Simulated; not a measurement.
The numbers below are computed, except where a source is named.
Ionisation of the hassium ion Hs+, [Rn] 5f14 6d5 7s2, to [Rn] 5f14 6d5 7s1 as the strength of local exchange is varied. Level of theory: scalar-relativistic Kohn-Sham, Slater X-alpha exchange (alpha = 2/3 is LDA exchange), no correlation, spin-polarised, spherical densities, finite nucleus; open shells are filled with parallel spins first (spin-orbit coupling, left out, can overturn this in heavy ions); Fermi nuclear charge, rms radius 5.97 fm (estimated from 0.836 A^(1/3) + 0.57 fm) (a radial shooting solver on a logarithmic mesh with Libxc functionals).

| alpha | E(Hs+) (hartree) | exchange (hartree) | IE (eV) | -e of the level emptied (eV) | <r> of it (bohr) |
|---|---|---|---|---|---|
| 0.667 | -42493.3974 | -604.8242 | 16.378 | 13.027 (7s) | 2.716 |
| 0.705 | -42528.2732 | -639.8277 | 16.617 | 13.288 (7s) | 2.702 |
| 0.782 | -42599.0341 | -710.9356 | 17.111 | 13.830 (7s) | 2.675 |
| 0.864 | -42674.5244 | -786.9254 | 17.654 | 14.427 (7s) | 2.645 |
| 0.928 | -42733.5400 | -846.4240 | 18.089 | 14.907 (7s) | 2.623 |

NIST Atomic Spectra Database: 18.2 +/- 0.5 eV (semi-empirical). The central value is not met in this range of alpha. Open shells are spherical and high-spin; term and fine-structure splittings are not resolved. Spin-orbit splitting is averaged out at the scalar-relativistic level.

Timing: 10 timed runs behind this needed 0.36 to 0.39 s of wall time each (median 0.38 s), on one thread (processor not recorded).
